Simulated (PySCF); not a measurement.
Al2(mu-OMe)2(OH)4 (C₂H₁₀Al₂O₆), SMILES C[O][Al]([OH])[OH].C[O][Al]([OH])[OH] (of the two monomers; the molecule is their bridged dimer), neutral, multiplicity 1.

Geometry optimised at B3LYP-D3(BJ)/def2-SVP. The isomer is the one that the SMILES or the coordinates give; other isomers of the formula were not compared. One conformer was computed; it need not be the lowest.

Two levels are set side by side: PBE/def2-SVP (PySCF) and r2SCAN/def2-SVP (PySCF). Same geometry, gas phase. Differences are taken from unrounded values.

```json
[
 {"quantity": "orbital gap (eV)", "r2SCAN": "6.80"},
 {"quantity": "highest occupied level (eV)", "r2SCAN": "-6.76"},
 {"quantity": "lowest empty level (eV)", "r2SCAN": "0.04"},
 {"quantity": "mean polarisability (bohr³)", "r2SCAN": "73.0"}
]
```

Q: What does PBE give, and how far is it from r2SCAN? (Estimate from the structure and the level; the computed values follow.)

A: 
```csv
quantity,PBE,PBE minus r2SCAN
orbital gap (eV),5.84,-0.96
highest occupied level (eV),-6.32,0.44
lowest empty level (eV),-0.48,-0.52
mean polarisability (bohr³),77.0,4.0
```

Rough cost on one machine, each run with all the roots and properties that it gave: r2SCAN against PBE about 3 times.
